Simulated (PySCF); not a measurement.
C2H9BO3Si2.
Numbering: `[OH:1][B:2]([OH:3])[Si@H:4]1[CH2:5][CH2:6][SiH2:7][O:8]1`

A calculation gives these core lines: B 1s: 196.87 eV; C 1s: 290.21 (area 1), 290.30 (area 1) eV; O 1s: 537.44 (area 1), 538.82 (area 2) eV; Si 1s: 1846.52 (area 1), 1847.00 (area 1) eV; Si 2p3/2: 106.68 (area 1), 107.12 (area 1) eV.

Computed, not measured: PySCF, delta-SCF UKS SCAN, pcX-2 on the ionised atom, pcseg-1 elsewhere, spin-free X2C. Isolated species at its PBE0-D3(BJ)/def2-SVP geometry (one conformer only).

Question: Which oxygen gives which O 1s line?

Answer: 537.44 eV: O8 (siloxane oxygen); 538.82 eV: O1/O3 (boron-bound oxygen). Lowest listed O 1s: O8, bonded to 2 Si. Highest, 1.38 eV above it: O1/O3, bonded to H and B.

Question: Assign the Si 1s lines to atoms.

Answer: 1846.52 eV: Si4 (oxygen-bound silicon); 1847.00 eV: Si7 (oxygen-bound silicon). The listed Si 1s values span 0.48 eV, from Si4 (bonded to O, C, H and B) to Si7 (bonded to O, C and 2 H). Summing the Pauling electronegativity differences to the bonded atoms, each weighted by its formal bond order, gives +2.63 for the lowest site and +2.79 for the highest.

Question: Which silicon gives which Si 2p3/2 line?

Answer: 106.68 eV: Si4 (oxygen-bound silicon); 107.12 eV: Si7 (oxygen-bound silicon). The listed Si 2p3/2 values span 0.44 eV, from Si4 (bonded to O, C, H and B) to Si7 (bonded to O, C and 2 H).

Bonded neighbours of each site: O1/O3: H and B; B2: 2 O and Si; Si4: O, C, H and B; C5: C, 2 H and Si; C6: C, 2 H and Si; Si7: O, C and 2 H; O8: 2 Si.

Question: Which photon energy gives electrons from O 1s of O1/O3 a kinetic energy of 100 eV, and what is their de Broglie wavelength?

Answer: hν = 538.82 + 100 = 638.82 eV, recoil neglected; λ = 12.264 Å/√(E/eV) = 1.23 Å.

One atom of each set of topologically equivalent atoms was ionised and stands for the set; in this conformer not all members are related by symmetry, and their own values weren't computed. For 2p shells one spin-free hole was relaxed; a mean-field spin–orbit operator and the ground-state splitting of the three 2p orbitals were then diagonalised within the shell. The shell's mean is (2 × 2p3/2 + 2p1/2)/3, and the degeneracies 2j + 1 give areas of 2:1. 2p1/2 minus 2p3/2 (ligand field included): Si 0.63 eV.

The PySCF run behind this (17 atoms in its input) took 84 s of wall time on one thread of Arm Neoverse V2, with a peak memory of 0.84 GiB. The host was shared with other jobs.
